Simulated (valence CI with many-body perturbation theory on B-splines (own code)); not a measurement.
**E1 line list for Lv³⁴⁺**

Level of theory: valence CI with perturbative core correlation (CI+MBPT): four valence electrons over a frozen Dirac-Fock core [Xe] 4f14 5d10, radial functions for each j: 8 s, 8 p, 9 d, 9 f, 6 g, 3 h, 2 i, with the one-electron correlation potential Σ1 (screened to all orders), the two-electron term Σ2, the three-electron term Σ3, Breit, model QED; selected single and double excitations, second order for the rest (own B-spline code, finite nucleus).

No measured spectrum was set against this ion. As an estimate, large intervals hold to a few tenths of a per cent, small ones and those within an open d or f shell to about a per cent. Core correlation moves these levels by up to 15000 cm⁻¹, and in measured spectra 5 to 20 % of such shifts remained as error; rates that hang on mixing are uncertain with them. The start configuration was taken from a lighter ion of the sequence.

Lines 51 to 100 of 111 in falling wavelength, among levels below 30.612 eV, chosen from the strongest by gf and those to the six lowest levels. Wavelengths and rates use the calculated energies. Electric multipoles are in the length gauge, E1 and E2 with the static RPA response of the core. Weak lines are less certain than strong ones. Lines between different terms over intervals too small for the method are left out, as are lines whose strength nearly cancels. The highest levels of a list are the least certain.

Levels are named by their leading jj configuration (3d3/2^4 stands for four electrons in 3d with j = 3/2), which in mixed levels can hold well under half, so a name can repeat and another be missing. Letters in brackets count levels of one name in rising energy.

```csv
λ vac (Å),Upper,Lower,A (s⁻¹),S (a.u.)
1581,(5f5/2^2 5f7/2^2) J=5 [c],(5f5/2^3 6s) J=5,2.57e+03,5.51e-05
1574,(5f5/2^2 5f7/2^2) J=6 [d],(5f5/2^3 6s) J=5,8.21e+02,2.05e-05
1534,(5f5/2^2 5f7/2^2) J=3 [e],(5f5/2^3 6s) J=2 [a],2.49e+02,3.10e-06
1500,(5f5/2^2 5f7/2 6s) J=4,(5f5/2^2 5f7/2^2) J=4 [a],7.96e+02,1.19e-05
1491,(5f5/2^3 6s) J=1,(5f5/2^3 5f7/2) J=2 [b],2.70e+03,1.33e-05
1440,(5f5/2^3 6s) J=4,(5f5/2^3 5f7/2) J=5 [a],9.92e-01,1.32e-08
1429,(5f5/2^3 6s) J=5,(5f5/2^3 5f7/2) J=4 [a],2.92e+02,4.62e-06
1428,(5f5/2^2 5f7/2 6s) J=6,(5f5/2^2 5f7/2^2) J=6 [a],5.04e+02,9.42e-06
1416,(5f5/2^2 5f7/2 6s) J=6,(5f5/2^3 5f7/2) J=5 [c],1.03e+03,1.88e-05
1413,(5f5/2^2 5f7/2^2) J=4 [e],(5f5/2^3 6s) J=5,6.91e+03,8.66e-05
1376,(5f5/2^3 6s) J=2 [a],(5f5/2^3 5f7/2) J=2 [b],4.18e+02,2.69e-06
1374,(5f5/2^3 6s) J=3,(5f5/2^3 5f7/2) J=4 [b],2.74e+03,2.45e-05
1364,(5f5/2^2 5f7/2^2) J=4 [d],(5f5/2^3 6s) J=4,9.74e+02,1.10e-05
1307,(5f5/2^3 6s) J=1,(5f5/2^3 5f7/2) J=2 [a],1.44e+04,4.75e-05
1302,(5f5/2^2 5f7/2^2) J=5 [c],(5f5/2^3 6s) J=4,2.09e+03,2.50e-05
1267,(5f5/2^2 5f7/2 6s) J=6,(5f5/2^3 5f7/2) J=6 [b],5.16e+03,6.74e-05
1256,(5f5/2^3 6s) J=2 [a],(5f5/2^3 5f7/2) J=3 [b],3.67e+03,1.80e-05
1246,(5f5/2^2 5f7/2 6s) J=5,(5f5/2^3 5f7/2) J=6 [b],2.18e+04,2.29e-04
1218,(5f5/2^3 6s) J=2 [a],(5f5/2^3 5f7/2) J=2 [a],2.46e+03,1.10e-05
1205,(5f5/2^3 6s) J=2 [a],(5f5/2^3 5f7/2) J=3 [a],1.15e+03,4.96e-06
1204,(5f5/2^3 6s) J=5,(5f5/2^3 5f7/2) J=5 [a],1.00e+03,9.53e-06
1186,(5f5/2^2 5f7/2^2) J=4 [e],(5f5/2^3 6s) J=4,3.01e+03,2.23e-05
1180,(5f5/2^2 5f7/2^2) J=3 [d],(5f5/2^3 6s) J=4,1.48e+03,8.39e-06
1178,(5f5/2^3 6s) J=1,(5f5/2^3 5f7/2) J=1 [a],1.49e+03,3.61e-06
1176,(5f5/2^2 5f7/2 6s) J=4,(5f5/2^3 5f7/2) J=3 [c],4.03e+03,2.91e-05
1170,(5f5/2^3 6s) J=2 [b],(5f5/2^3 5f7/2) J=2 [b],6.67e+02,2.64e-06
1170,(5f5/2^2 5f7/2 6s) J=4,(5f5/2^3 5f7/2) J=5 [c],1.13e+04,8.02e-05
1105,(5f5/2^3 6s) J=2 [a],(5f5/2^3 5f7/2) J=1 [a],4.08e+03,1.36e-05
1054,(5f5/2^3 6s) J=2 [b],(5f5/2^3 5f7/2) J=2 [a],3.34e+03,9.65e-06
1044,(5f5/2^3 6s) J=2 [b],(5f5/2^3 5f7/2) J=3 [a],2.58e+03,7.25e-06
1026,(5f5/2^2 5f7/2 6s) J=4,(5f5/2^3 5f7/2) J=4 [c],5.77e+03,2.77e-05
993.2,(5f5/2^3 6s) J=3,(5f5/2^3 5f7/2) J=3 [b],4.09e+02,1.39e-06
968.7,(5f5/2^3 6s) J=3,(5f5/2^3 5f7/2) J=2 [a],1.68e+03,5.28e-06
968.5,(5f5/2^3 6s) J=2 [b],(5f5/2^3 5f7/2) J=1 [a],1.13e+04,2.54e-05
967.9,(5f5/2^2 5f7/2^2) J=3 [e],(5f5/2^3 6s) J=4,1.90e+03,5.94e-06
967.1,(5f5/2^2 5f7/2 6s) J=5,(5f5/2^3 5f7/2) J=4 [b],1.21e+03,5.95e-06
960.6,(5f5/2^3 6s) J=3,(5f5/2^3 5f7/2) J=3 [a],3.79e+03,1.16e-05
940.6,(5f5/2^3 6s) J=1,(5f5/2^4) J=0,3.20e+03,3.94e-06
877.3,(5f5/2^2 5f7/2 6s) J=6,(5f5/2^3 5f7/2) J=5 [b],3.84e+03,1.67e-05
867.0,(5f5/2^2 5f7/2 6s) J=5,(5f5/2^3 5f7/2) J=5 [b],4.63e+03,1.64e-05
864.8,(5f5/2^3 6s) J=3,(5f5/2^3 5f7/2) J=4 [a],6.18e+02,1.38e-06
855.4,(5f5/2^2 5f7/2 6s) J=4,(5f5/2^3 5f7/2) J=4 [b],1.12e+03,3.12e-06
776.2,(5f5/2^2 5f7/2 6s) J=4,(5f5/2^3 5f7/2) J=5 [b],5.66e+04,1.18e-04
756.1,(5f5/2^2 5f7/2 6s) J=6,(5f5/2^3 5f7/2) J=7,2.45e+03,6.80e-06
725.4,(5f5/2^2 5f7/2 6s) J=5,(5f5/2^3 5f7/2) J=6 [a],1.16e+04,2.40e-05
696.6,(5f5/2^3 6s) J=4,(5f5/2^4) J=4,3.00e+04,4.50e-05
690.7,(5f5/2^2 5f7/2 6s) J=4,(5f5/2^3 5f7/2) J=3 [b],9.52e+02,1.39e-06
683.9,(5f5/2^2 5f7/2 6s) J=5,(5f5/2^3 5f7/2) J=4 [a],2.87e+03,4.99e-06
674.8,(5f5/2^2 5f7/2 6s) J=4,(5f5/2^3 5f7/2) J=3 [a],9.03e+03,1.23e-05
647.6,(5f5/2^3 6s) J=1,(5f5/2^4) J=2,7.29e+05,2.93e-04
```

The run behind this needed 5.3 min on one thread of Intel Xeon 6975P-C (Granite Rapids). The host was shared, so the time is rough.
